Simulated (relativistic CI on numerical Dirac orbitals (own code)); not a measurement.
**No⁵⁺: q coefficients and field-shift factors**

These numbers are calculated, not measured: Dirac-Coulomb-Breit CI, orbitals from a KLI potential per configuration, valence Slater integrals scaled by 0.85, P86 correlation energy added to each configuration, derivatives by finite differences, QED left out (own radial code, finite nucleus).

Configuration list (outside the closed core [Xe] 4f14 5d10): 5f11 6s2 6p6, 5f13 6s2 6p4, 5f12 6s2 6p5, 5f10 6s2 6p6 7s, 5f13 6p6, 5f13 6s 6p5, 5f12 6s 6p6, 5f9 6s2 6p6 7s2. The list is cut by size and lacks configurations that can hold low levels.

With x = (α/α₀)² − 1 an excitation energy changes as ω = ω₀ + qx; K = 2q/ω₀ is the relative enhancement. Terms are leading LS components, so labels can repeat. The field-shift factor is F = δν/δ⟨r²⟩ for the transition from the lowest level.

Lowest level 5f11 6s2 6p6 4I°_15/2.

```
                Level  ω₀ (cm⁻¹)  q (cm⁻¹)  F (GHz/fm²)
 5f11 6s2 6p6 2G°_9/2    10108.1     -2031         1.24
5f11 6s2 6p6 2H°_11/2    12428.1     188.4         2.28
 5f11 6s2 6p6 2P°_3/2    14890.9     -1945         2.03
5f11 6s2 6p6 4I°_13/2    16853.2     14490         7.89
 5f11 6s2 6p6 2D°_5/2    24935.2      1381         4.93
 5f11 6s2 6p6 2H°_9/2    25410.5     14390         9.43
5f11 6s2 6p6 4G°_11/2    28284.7     14640         9.95
 5f11 6s2 6p6 4F°_7/2    28667.8     10810         8.79
 5f11 6s2 6p6 4S°_3/2    29818.3     13330         9.73
 5f11 6s2 6p6 2G°_7/2    31116.7      4496          7.2
5f11 6s2 6p6 2K°_15/2    32981.5     11640           10
 5f11 6s2 6p6 4G°_9/2    34595.0     13850         10.8
 5f11 6s2 6p6 2P°_1/2    38249.6     12720         11.3
```

At this charge configurations can still be misplaced by up to about 7 % of their energy. Levels and lines within the n = 5 or 6 shells can be off by up to 10 % or somewhat more, and those that change n by about 2 %, since core polarisation is missing.

Problem. Which transition from the lowest level has the largest |K|?

Solution. 5f11 6s2 6p6 4I°_13/2 at 16853.2 cm⁻¹, K = 1.72.
